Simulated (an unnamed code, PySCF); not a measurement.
The pair A = HF (SMILES F) (first 2 atoms), B = CHF3 (SMILES FC(F)F); geometry from B3LYP-D3(BJ)/def2-TZVP.
(charge 0, multiplicity 1):
```tsv
atom	x (Å)	y (Å)	z (Å)
F	0.2502	0.2326	-0.1442
H	-0.0247	0.9142	0.4229
F	-0.1762	1.1191	2.4388
C	0.2081	-0.0561	3.0036
F	-0.8318	-0.5392	3.6869
F	1.2019	0.2067	3.8550
H	0.5263	-0.7493	2.2263
```

Frozen-core correlation. CBS(a, b) extrapolates the correlation energy as X⁻³ and adds the Hartree–Fock energy of set b. MP2 and its Hartree–Fock in aug-cc-pVTZ are density fitted.

Programs: unnamed code (Gaussian basis) for Hartree–Fock, density functionals and correlated methods; PySCF for the dispersion terms.

The monomers are drawn apart, rigid, along the line of their centres of mass. Counterpoise-corrected interaction energies (kcal/mol):

```
level                                                     R = 4.188 Å  R = 5.001 Å
--------------------------------------------------------  -----------  -----------
PBE/def2-TZVPPD                                               -1.3759      -0.5347
PBE-D3(BJ)/def2-TZVPPD                                        -1.6340      -0.6382
wB97M-V/def2-TZVPPD                                           -1.5190      -0.6057
MP2/CBS(aug-cc-pVDZ, aug-cc-pVTZ) + ΔCCSD(T)/aug-cc-pVDZ      -1.5354      -0.6028
```

**Question.** R is the distance of the centres of mass. Find the local exponent m of E ∝ R⁻ᵐ between the two points.

**Answer.** 
m = ln(E₁/E₂)/ln(R₂/R₁): PBE/def2-TZVPPD 5.3; PBE-D3(BJ)/def2-TZVPPD 5.3; wB97M-V/def2-TZVPPD 5.2; MP2/CBS(aug-cc-pVDZ, aug-cc-pVTZ) + ΔCCSD(T)/aug-cc-pVDZ 5.3. For scale, two fixed dipoles give m = 3, dipole and quadrupole 4, quadrupoles 5, and dispersion or dipole-induced dipole 6 at long range; at these distances several terms mix, and what is left of overlap and damping shifts m, so it need not match one of them.

The unnamed code is a program for electronic structure.
